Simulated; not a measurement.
Reactions of AsBH$_{4}$, SMILES `B[AsH2]`.

Program: an electronic-structure code. Geometries: PBE0-D4/def2-TZVP. ΔE: electronic, gas phase. CBS: MP2 limit from def2 TZ/QZ plus the TZ coupled-cluster correction, frozen cores. This one scheme is used for every species. Functionals use def2-TZVPP. def2 core potentials past Kr. For As, In outer-core shells are correlated without core-valence functions, which leaves a few kJ/mol of doubt a bond. Scalar relativity is left out up to krypton. One conformer a species, not always the lowest. Close contacts that the SMILES don't draw, and that count in the energies: O···B 1.81 Å in `BC(O)(F)Cl`.

| reaction | MP2/CBS(def2) (kJ/mol) | HF/CBS(def2) (kJ/mol) | PBE-D4 (kJ/mol) |
| --- | --- | --- | --- |
| `B[AsH2]` + H–F → `[AsH3]` + `BF` | -111 | -144 | -116 |
| `B[AsH2]` + `[InH3]` → `[AsH2][InH2]` + BH₃ | -59 | -56 | -42 |
| `B[AsH2]` + `C[SiH2]C[SiH2]Cl` → `C[SiH2]C[AsH2]` + `B[SiH2]Cl` | 96 | 85 | 88 |
| `B[AsH2]` + `C=CSC[SiH3]` → `[SiH3]C[AsH2]` + `BSC=C` | -108 | -104 | -106 |
| `B[AsH2]` + `[SiH3]CC[SiH3]` → `[SiH3]CB[AsH2]` + `C[SiH3]` | -86 | -75 | -87 |
| `B[AsH2]` + `N[SiH](C=O)CCl` → `N[SiH]([AsH2])C=O` + `BCCl` | -9 | -13 | -16 |
| `B[AsH2]` + `N=C(O)Cl` → `BOC(=N)Cl` + `[AsH3]` | -73 | -88 | -69 |
| `B[AsH2]` + H₂ → BH₃ + `[AsH3]` | 17 | -21 | 20 |
| `B[AsH2]` + `OB(F)CF` → `FB[AsH2]` + `CB(O)F` | -246 | -231 | -233 |
| `B[AsH2]` + `OC(O)(F)Cl` → `BC(O)(F)Cl` + `O[AsH2]` | 42 | 72 | 37 |

(1) Give the CCSD(T)/CBS values in the same order. (An estimate is asked.)

Largest T1 diagnostic: 0.014, for `[InH3]`.

Answers

(1) Computed: -115, -52, 90, -106, -82, -8, -77, 11, -237, 46 kJ/mol.

Wall times of runs on species here (2 to 14 atoms): PBE-D4/def2-TZVPP single point (28 runs), 0.1 to 5.5 s each on 2 to 4 threads, plus one NVIDIA H100 GPU for 2 of the runs; PBE0-D4/def2-TZVP vibrational analysis (23 runs), 0.15 s to 3.9 min each on 2 to 4 threads. They ran on various AMD EPYC, Arm Neoverse and Intel Xeon processors (where recorded). Some hosts and some GPUs were shared, so the times are rough. The program was a development build.
